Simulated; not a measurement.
A CCSD(T) single point on C2H6GeSi, SMILES `C#[C][GeH2][SiH3]`.

```yaml
crystal:
  periodic: [false, false, false]
  atoms:
    - {symbol: C, position_ang: [-1.513925, 1.047371, -2.056581]}
    - {symbol: C, position_ang: [-0.575330, 0.873958, -1.320224]}
    - {symbol: Ge, position_ang: [0.864510, 0.544257, -0.122082]}
    - {symbol: Si, position_ang: [0.196737, -1.158581, 1.401812]}
    - {symbol: H, position_ang: [-2.338438, 1.208362, -2.712480]}
    - {symbol: H, position_ang: [1.189501, 1.861106, 0.600590]}
    - {symbol: H, position_ang: [2.084177, 0.118547, -0.954637]}
    - {symbol: H, position_ang: [-0.136953, -2.396416, 0.651795]}
    - {symbol: H, position_ang: [-0.993858, -0.705695, 2.165705]}
    - {symbol: H, position_ang: [1.306782, -1.444010, 2.349001]}
basis:
  gaussian: {orbitals: def2-TZVPP}
correlation: {method: ccsd_t}
```

```sh
$ dft run in.yaml --threads 4 --pin off --events-out ev --progress --plain --max-ram 10444MiB
```

Log, shortened:

```
Functional definition: HF
1401 factors; integrals over basis functions are off by at most 7.4e-4 eV
mean field evaluation 1: about -66487.9681 eV, gradient 2.9e1 eV
mean field evaluation 2: about -66488.2178 eV, gradient 2.9e1 eV
mean field evaluation 4: about -66491.0945 eV, gradient 3.8e0 eV
mean field evaluation 8: about -66491.1416 eV, gradient 1.8e-1 eV
mean field -66491.14182401 eV, -2443.5043927178 hartree, gradient 2.5e-6 eV, S^2 0.000000; 0 other end points of the search recorded, 0 dependent functions left out
16 core orbitals not correlated: weight in the atoms' cores, before any rotation towards them, 1.000 or more for the frozen orbitals, at most 0.000 for the correlated occupied ones
reference -66491.14182401 eV, -2443.5043927178 hartree; 16, 16 occupied and 204, 204 virtual orbitals, 1401 factors
second order -18.73255163 eV of doubles, -0.00000000 eV of singles
cycle   1  -18.99690951 eV  change   -2.6e-1 eV  update   1.1e-1
cycle   2  -19.69266990 eV  change   -7.0e-1 eV  update   3.5e-2
cycle   3  -19.79490106 eV  change   -1.0e-1 eV  update   1.6e-2
cycle   4  -19.79363408 eV  change    1.3e-3 eV  update   4.3e-3
cycle   5  -19.79527667 eV  change   -1.6e-3 eV  update   1.4e-3
cycle   6  -19.79544279 eV  change   -1.7e-4 eV  update   3.8e-4
cycle   7  -19.79553791 eV  change   -9.5e-5 eV  update   1.1e-4
cycle   8  -19.79561741 eV  change   -7.9e-5 eV  update   3.5e-5
cycle   9  -19.79563676 eV  change   -1.9e-5 eV  update   1.1e-5
perturbative correction -0.86814854 eV, -0.0319038702 hartree
Total energy: -66511.80560931 eV, -2444.2637728210 hartree
```

Hardware: 4 threads of an Arm Neoverse V1 on a shared host. Wall time 120 s, peak host memory 4.1 GiB.

The correlation energy is -20.664 eV, 4.2 % of it from (T); the T1 diagnostic reads 0.0127.
